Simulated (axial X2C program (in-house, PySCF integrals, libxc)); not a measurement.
## Curves of CnH by EOM-EA-CCSD

Calculated with an axial X2C code built on PySCF integrals: two-component X2C with atomic mean-field Coulomb and Gaunt terms, Gaussian nuclei, basis Cn dyall-acv3z, H dyall-av3z with contracted cores.

Energies in eV from the lowest point of the lowest state; states are followed by energy order within each Ω. Reference: CnH⁺, 12 electrons correlated in 92 virtual spinors with an MP2 remainder; levels at this size can be off by some tenths of an eV. Masses 285.000 and 1.008 u.

| R (Å) | (1)Ω=1/2 | (2)Ω=1/2 | (1)Ω=3/2 | (3)Ω=1/2 |
| --- | --- | --- | --- | --- |
| 1.518 | 0.0967 | 3.2432 | 4.3302 | 5.5150 |
| 1.584 | 0.0094 | 3.2205 | 4.3780 | 5.5352 |
| 1.650 | 0.0000 | 3.2804 | 4.5083 | 5.6326 |
| 1.724 | 0.0486 | 3.4145 | 4.7215 | 5.8003 |
| 1.798 | 0.1317 | 3.5948 | 4.9809 | 5.9983 |
| 1.897 | 0.2604 | 3.8746 | 5.3653 | 6.2327 |

Task: Fit the curves (1)Ω=1/2, (2)Ω=1/2 near their minima.

Result: At EOM-EA-CCSD from CnH⁺ (the fit fixes ωe to about one per cent; ωe of higher roots by this method can be off by ten per cent):

```json
{"state": "(1)Ω=1/2", "Te (cm⁻¹)": "0", "Re (Å)": "1.626", "ωe (cm⁻¹)": "1915.7"}
{"state": "(2)Ω=1/2", "Te (cm⁻¹)": "25980", "Re (Å)": "1.566", "ωe (cm⁻¹)": "2367.6"}
```

No minimum in range: (1)Ω=3/2, (3)Ω=1/2; the order of states may turn beyond it. T1 of the reference reaches 0.022 (Lee–Taylor). Curves followed by order can swap character. Number of frozen shells: Cn 6 s, 5 p, 3 d, 2 f; H none. Roots with under 60 % one-particle weight at any point are counted in the labels but not shown, and the list ends where the roots sought for some Ω run out; states that need a further excitation are missing and may lie low or lowest. Curves with a minimum but no constants failed the fit check.

Time and hardware: 7 timed runs behind this (inputs of 2 atoms) needed 17 s to 2.8 min of wall time each (median 20 s), on one thread of Intel Xeon at 2.3 GHz. The hosts were shared, so the times are rough.
